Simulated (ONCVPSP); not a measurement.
## Varying the ONCV potential for Fr (Z = 87)

Base potential:

```
Element                 : francium
Generator               : ONCVPSP 4.0.1
Type                    : optimised norm-conserving Vanderbilt (ONCV)
Functional              : PBEsol
Relativity              : fully relativistic
Frozen core             : [Xe] 4f14 5d10
Valence charge          : 9
Reference configuration : 6s2 6p6 6d0.5 7s0.5
Partial waves           : 6s+7s: rc 2.80 bohr, ncon 4, nbas 7, qcut 3.9 1/bohr, 2 projectors; 6p: rc 3.20 bohr, ncon 4, nbas 8, qcut 4.4 1/bohr, 3 projectors, debl 2 Ha; 6d: rc 4.00 bohr, ncon 3, nbas 7, qcut 2.1 1/bohr, 1 projector
Local potential         : polynomial inside 2.10 bohr (lpopt 5, dvloc0 0 Ha)
Core correction         : none
```

Open shells are filled in proportion to 2j + 1.

All-electron outer shells of the reference configuration (PBEsol, scalar-relativistic, ld1.x):

```tsv
shell	level (eV)	outermost node (bohr)	outermost maximum (bohr)
5d	-57.96	0.47	0.90
6s	-28.87	0.88	1.58
6p	-12.58	1.01	1.93
7s	-2.35	2.12	4.52
6d	-0.42	1.29	4.30
```

Cutoffs, loose and tight: the cutoffs (Ha) at which the residual kinetic energy of the hardest occupied pseudo-wave falls to 1 and 0.1 mHa per electron. They do not see the model core or the augmentation charge, which bear on the density cutoff. Test errors are all-electron minus pseudo excitation energies from the reference, over the configurations 6s2 6p6 6d0 7s1; 6s2 6p6 6d0 7s0; 6s2 6p6 6d0 7s0.5; 6s2 6p6 6d0 7s0 7p1. A dash means not determined; rows that change the core or the reference have their own tests.

| change | outcome | cutoff, loose | cutoff, tight | bound ghosts | GHOST(+) flags above zero | largest test error (meV) |
| --- | --- | --- | --- | --- | --- | --- |
| base | generated | 5.5 Ha | 7.0 Ha | none | s, p3/2, p1/2 | +1.0 |
| functional PBE | generated | 5.5 Ha | 7.0 Ha | none | s, p3/2, p1/2 | +1.3 |
| reference 6s2 6p6 7s0.5; wave 6d: rc 4.00 bohr, ncon 3, nbas 7, qcut 2.1 1/bohr, 1 projector becomes d scattering state at 0.36 Ha: rc 4.00 bohr, ncon 3, nbas 7, qcut 2.1 1/bohr, 1 projector | generated, projector energies reset by the program | 5.5 Ha | 7.0 Ha | none | s, p3/2, p1/2 | -1.3 |
| d: rc 3.58 | generated | 5.5 Ha | 7.7 Ha | none | s, p3/2, p1/2 | +0.6 |

Timing: 4 timed runs behind this took 9.8 to 11 s of wall time each, on one thread (processor not recorded).
